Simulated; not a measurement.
Program: an electronic-structure code.

Input:

```yaml
crystal:
  periodic: [false, false, false]
  atoms:
    - { symbol: Zn, position_ang: [0.168727, -0.096526, 0.187032] }
    - { symbol: Cl, position_ang: [0.39871, 0.271824, 2.289414] }
    - { symbol: O, position_ang: [0.480609, -0.280883, -1.549062] }
    - { symbol: H, position_ang: [-0.290735, -0.5613, -2.051916] }
    - { symbol: Br, position_ang: [-2.649104, -0.669405, 0.833777] }
    - { symbol: H, position_ang: [-1.834304, -0.30321, 1.970455] }
magnetization:
  spin_polarized: true
  initial_magnetization: 1
basis:
  gaussian: { orbitals: def2-SVP }
hamiltonian:
  xc: pbe0
  dispersion: d4
neb:
  order_check: false
  images: 5
  f_tol: 0.05
  max_iterations: 8
  optimiser: lbfgs
  climbing: immediate
  final_atoms:
    - { symbol: Zn, position_ang: [-0.85453625, -0.39828168, -0.21157161] }
    - { symbol: Cl, position_ang: [0.1907191, 0.20285102, 2.16634419] }
    - { symbol: O, position_ang: [0.54030719, -0.23322702, -1.30502172] }
    - { symbol: H, position_ang: [0.33527568, -0.43830715, -2.22277014] }
    - { symbol: Br, position_ang: [-2.90343736, -0.74314534, 0.72143663] }
    - { symbol: H, position_ang: [-1.03442535, -0.02938983, 2.53128265] }
  initial_path:
    images:
      - { positions_ang: [[0.168727, -0.096526, 0.187032], [0.39871, 0.271824, 2.289414], [0.480609, -0.280883, -1.549062], [-0.290735, -0.5613, -2.051916], [-2.649104, -0.669405, 0.833777], [-1.834304, -0.30321, 1.970455]] }
      - { positions_ang: [[0.11112592, -0.06310167, 0.12292748], [0.26655937, 0.19413971, 2.38776729], [0.31758799, -0.19407496, -1.63107885], [-0.10828076, -0.6872524, -2.07476672], [-2.61138377, -0.60502677, 0.844246], [-1.70170576, -0.28418391, 2.0306048]] }
      - { positions_ang: [[0.05352485, -0.02967734, 0.05882296], [0.13440875, 0.11645542, 2.48612058], [0.15456698, -0.10726691, -1.71309569], [0.07417349, -0.8132048, -2.09761745], [-2.57366354, -0.54064854, 0.854715], [-1.56910752, -0.26515782, 2.0907546]] }
      - { positions_ang: [[-0.00407623, 0.003747, -0.00528157], [0.00225812, 0.03877113, 2.58447386], [-0.00845403, -0.02045887, -1.79511254], [0.25662773, -0.93915721, -2.12046817], [-2.53594331, -0.47627032, 0.865184], [-1.43650929, -0.24613173, 2.1509044]] }
      - { positions_ang: [[-0.28756291, -0.13026256, -0.07404491], [0.06507845, 0.09346443, 2.44509731], [0.17446638, -0.09138159, -1.63174893], [0.28284371, -0.77220719, -2.15456883], [-2.65844133, -0.56522866, 0.81726821], [-1.30248131, -0.17388443, 2.27769715]] }
      - { positions_ang: [[-0.57104958, -0.26427212, -0.14280826], [0.12789877, 0.14815772, 2.30572075], [0.35738678, -0.1623043, -1.46838532], [0.3090597, -0.60525717, -2.18866949], [-2.78093935, -0.654187, 0.76935242], [-1.16845333, -0.10163713, 2.4044899]] }
      - { positions_ang: [[-0.85453625, -0.39828168, -0.21157161], [0.1907191, 0.20285102, 2.16634419], [0.54030719, -0.23322702, -1.30502172], [0.33527568, -0.43830715, -2.22277014], [-2.90343736, -0.74314534, 0.72143663], [-1.03442535, -0.02938983, 2.53128265]] }
```

Launched with:

```bash
$ dft run input.yaml --threads 2 --pin off --max-ram 3072MiB --backend cpu --events-out ev --progress --plain --runs-dir out
```

**Question.** What does the program answer?

**Answer.** The input was rejected before any iteration.

```
Error: a molecule whose nuclei and cores have a total charge of 92 cannot have a net charge of 0 together with 1 unpaired electrons
```

Time and hardware: the PBE0-D4/def2-SVP path search behind this (6 atoms in its input) lasted 0.03 s of wall time on 2 threads of Arm Neoverse V2. The host was shared, and the program was a development build.
